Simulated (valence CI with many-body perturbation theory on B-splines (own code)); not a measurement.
# Lv13+: calculated level list

Level of theory: valence CI with perturbative core correlation (CI+MBPT): three valence electrons over a frozen Dirac-Fock core [Rn] 5f14, radial functions for each j: 9 s, 9 p, 10 d, 8 f, 5 g, 3 h, 1 i, with the one-electron correlation potential Σ1 (screened to all orders), the two-electron term Σ2, the three-electron term Σ3, Breit, model QED; selected single and double excitations, second order for the rest (own B-spline code, finite nucleus).

No measured levels were compared; by estimate terms of the open shell hold to 2 to 4 % of their energy, and close levels can change places. Core correlation moves these levels by up to 14000 cm⁻¹, and in measured spectra 5 to 20 % of such shifts remained as error; rates that hang on mixing are uncertain with them. The list stops below the first excitations out of the core. The start configuration was taken from a lighter ion of the sequence.

Levels 1 to 32 of 32, with energies above the lowest level, (6d3/2^3) J=3/2. "Leading %" is the weight of the configuration and term that name the level; weights of strongly mixed levels are sums over their largest components and can fall short. In the jj column 3d3/2^4 stands for four electrons in 3d with j = 3/2.

```tsv
No.	Configuration	Term	J	E (cm⁻¹)	Leading %	Second component	Leading jj
1	6d³	⁴F	3/2	0	48	37 % 6d³ ²D	6d3/2^3 (97 %)
2	6d³	⁴F	5/2	53033	83	15 % 6d³ ²D	6d3/2^2 6d5/2 (98 %)
3	6d³	⁴P	3/2	59357	38	31 % 6d³ ⁴F	6d3/2^2 6d5/2 (98 %)
4	6d³	²G	7/2	64634	48	35 % 6d³ ⁴F	6d3/2^2 6d5/2 (96 %)
5	6d³	⁴P	1/2	64981	57	42 % 6d³ ²P	6d3/2^2 6d5/2 (99 %)
6	6d³	²H	9/2	65500	45	41 % 6d³ ²G	6d3/2^2 6d5/2 (99 %)
7	6d³	²D	5/2	89979	39	38 % 6d³ ⁴P	6d3/2^2 6d5/2 (93 %)
8	6d³	⁴F	7/2	116660	63	34 % 6d³ ²G	6d3/2 6d5/2^2 (98 %)
9	6d³	⁴F	9/2	122020	51	41 % 6d³ ²H	6d3/2 6d5/2^2 (97 %)
10	6d³	⁴P	3/2	126470	41	38 % 6d³ ²D	6d3/2 6d5/2^2 (99 %)
11	6d³	²P	1/2	128360	57	42 % 6d³ ⁴P	6d3/2 6d5/2^2 (99 %)
12	6d³	⁴P	5/2	131830	37	36 % 6d³ ²D	6d3/2 6d5/2^2 (93 %)
13	6d³	²H	11/2	133000	100		6d3/2 6d5/2^2 (100 %)
14	6d³	²D	5/2	140330	47	38 % 6d³ ²F	6d3/2 6d5/2^2 (96 %)
15	6d³	²F	7/2	141760	80	18 % 6d³ ²G	6d3/2 6d5/2^2 (97 %)
16	6d³	²D	3/2	162240	73	20 % 6d³ ²P	6d3/2 6d5/2^2 (91 %)
17	6d³	²G	9/2	185120	51	35 % 6d³ ⁴F	6d5/2^3 (98 %)
18	6d³	²D	3/2	198770	49	35 % 6d³ ²P	6d5/2^3 (91 %)
19	6d³	²D	5/2	211040	61	21 % 6d³ ²F	6d5/2^3 (95 %)
20	6d²7s	⁴F	3/2	242720	79	19 % 6d²7s ²D	6d3/2^2 7s (98 %)
21	6d²7s	⁴F	5/2	249770	46	27 % 6d²7s ²F	6d3/2^2 7s (96 %)
22	6d²7s	⁴P	1/2	271030	61	26 % 6d²7s ²S	6d3/2^2 7s (95 %)
23	6d²7s	⁴F	7/2	303690	88	10 % 6d²7s ²F	6d3/2 6d5/2 7s (98 %)
24	6d²7s	⁴F	5/2	308670	51	19 % 6d²7s ²F	6d3/2 6d5/2 7s (97 %)
25	6d²7s	⁴P	3/2	315230	85	10 % 6d²7s ²D	6d3/2 6d5/2 7s (99 %)
26	6d²7s	²F	5/2	319580	47	38 % 6d²7s ⁴P	6d3/2 6d5/2 7s (99 %)
27	6d²7s	²G	9/2	320000	60	40 % 6d²7s ⁴F	6d3/2 6d5/2 7s (95 %)
28	6d²7s	²P	3/2	327060	44	33 % 6d²7s ²D	6d3/2 6d5/2 7s (94 %)
29	6d²7s	²G	7/2	327380	72	26 % 6d²7s ²F	6d3/2 6d5/2 7s (99 %)
30	6d²7s	²P	1/2	332430	73	24 % 6d²7s ⁴P	6d3/2 6d5/2 7s (96 %)
31	6d²7s	⁴F	9/2	372280	60	39 % 6d²7s ²G	6d5/2^2 7s (95 %)
32	6d²7s	²D	5/2	382410	51	41 % 6d²7s ⁴P	6d5/2^2 7s (99 %)
```

The ionisation energy to 6d² ³F2 of the next ion comes out as 224.41 eV. All 32 levels together are meant to be complete up to 383540 cm⁻¹.

Run time: the run behind this needed 2.3 min of wall time on one thread of Arm Neoverse V1. The host was shared with other jobs.
